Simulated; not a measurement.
A made-up structure of CH$_{5}$BOSi, singlet:

O1  (-0.653, 1.307, -1.602)
B2  (-0.250, 0.430, -0.674)
C3  (1.039, 0.146, 0.123)
Si4  (-0.470, -0.815, 0.817)
H5  (-1.591, 1.236, -1.803)
H6  (-1.206, -1.538, 1.792)
H7  (1.722, -0.567, -0.346)
H8  (-0.338, -2.289, 0.730)
H9  (-1.046, -0.382, 2.115)
(Å)

It is relaxed with PBE-D4/def2-SVP and then PBE0-D4/def2-TZVP. Atoms count as bonded within 1.22 times the sum of their covalent radii (H–H: 0.88 Å). The end point is not checked to be a true minimum.

Problem. Does its bonding change? (A judgement: the text doesn't fix the answer.)

Solution. The calculation gives: Yes. Formed: H6–H9; broken: Si4–H6, Si4–H9.

Where it ends: The first stage lowers the energy by 3.78 eV in 25 steps. It ends as a complex of CH₃BOSi ([OH][B]1[CH][SiH]1) + H₂:
O1  (-0.642, 1.535, -1.602)
B2  (-0.207, 0.430, -0.969)
C3  (0.942, -0.219, -0.279)
Si4  (-0.375, -1.343, -0.259)
H5  (-1.551, 1.481, -1.904)
H6  (-1.419, -1.093, 3.127)
H7  (1.964, 0.032, -0.025)
H8  (-0.480, -2.727, 0.297)
H9  (-1.025, -0.570, 2.768)
(Å)

Labels in which every atom is bracketed show which atoms are joined, not bond orders.

For scale, one of the runs: PBE0-D4/def2-TZVP relaxation, 160 basis functions, launched by `dft run in.yaml --threads 2 --pin off --events-out ev --progress --plain --max-ram 4352MiB`. The run took about 2.3 min on 2 CPU threads of an AMD EPYC 7571 (shared host).
